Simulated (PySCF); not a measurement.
Screening by computed properties: pick the candidate that meets the target.

Species are written as SMILES; each is one conformer at its optimised geometry, gas phase, non-relativistic unless stated; the electronic structure was computed with PySCF and density fitting.

The conformers computed, where there is a choice (atom-mapped SMILES and torsion angles):
- `[NH2:1][SiH2:2][Si@@:3]1([SiH3:4])[SiH2:5][CH2:6][S:7]1`: N1–Si2–Si3–Si4 -52°, H–N1–Si2–Si3 -58°, H–N1–Si2–Si3 167°
- `[CH2:1]=[N:2][SiH2:3][N:4]([CH3:5])[SiH2:6][CH2:7][SiH3:8]`: C1–N2–Si3–N4 136°, N2–Si3–N4–C5 -24°, Si3–N4–Si6–C7 103°, N4–Si6–C7–Si8 -52°
- `[CH3:1][S:2][Si@@H:3]([F:4])[C:5]([CH3:6])([CH3:7])[CH2:8][SH:9]`: C1–S2–Si3–F4 43°, S2–Si3–C5–C6 171°, Si3–C5–C8–S9 50°, H–S9–C8–C5 -92°
- `[CH2:1]=[CH:2][Si@@H:3]([SiH2:4][NH2:5])[N:6]([CH3:7])[SiH3:8]`: C1–C2–Si3–Si4 15°, C2–Si3–Si4–N5 -79°, C2–Si3–N6–C7 78°, H–N5–Si4–Si3 67°, H–N5–Si4–Si3 -69°

The conformers of `C#C[Si@@H]1CO[Si@@H](O[SiH3])O1` aren't listed.

(1) Wanted: HOMO energy between -6.9 eV and -6.6 eV (PBE0/pcSseg-1) and HOMO–LUMO gap below 7.3 eV (PBE0/pcSseg-1), at GFN2-xTB geometries. Which candidate meets both?
A. `C#C[Si@@H]1CO[Si@@H](O[SiH3])O1`
B. `[Si@@]1([SiH3])(SC[SiH2]1)[SiH2]N`
C. `C=N[SiH2]N(C)[SiH2]C[SiH3]`
D. `F[Si@@H](C(CS)(C)C)SC`
E. `C=C[Si@@H]([SiH2]N)N(C)[SiH3]`

## Answers

(1) C. Computed values:
```
                          species  HOMO energy  HOMO–LUMO gap
  C#C[Si@@H]1CO[Si@@H](O[SiH3])O1     -8.13 eV        7.44 eV
            F[Si@@H](C(CS)(C)C)SC     -7.05 eV        7.08 eV
       C=N[SiH2]N(C)[SiH2]C[SiH3]     -6.71 eV        5.81 eV
    C=C[Si@@H]([SiH2]N)N(C)[SiH3]     -6.55 eV        5.97 eV
[Si@@]1([SiH3])(SC[SiH2]1)[SiH2]N     -6.40 eV        5.14 eV
```

Cost: 5 timed runs behind this (PBE0/pcSseg-1 NMR shielding; inputs of 17 to 22 atoms) took 40 s to 1.9 min of wall time each (median 71 s), on one thread of Arm Neoverse N1 or Arm Neoverse V1. The hosts were shared with other jobs, which can slow a run.
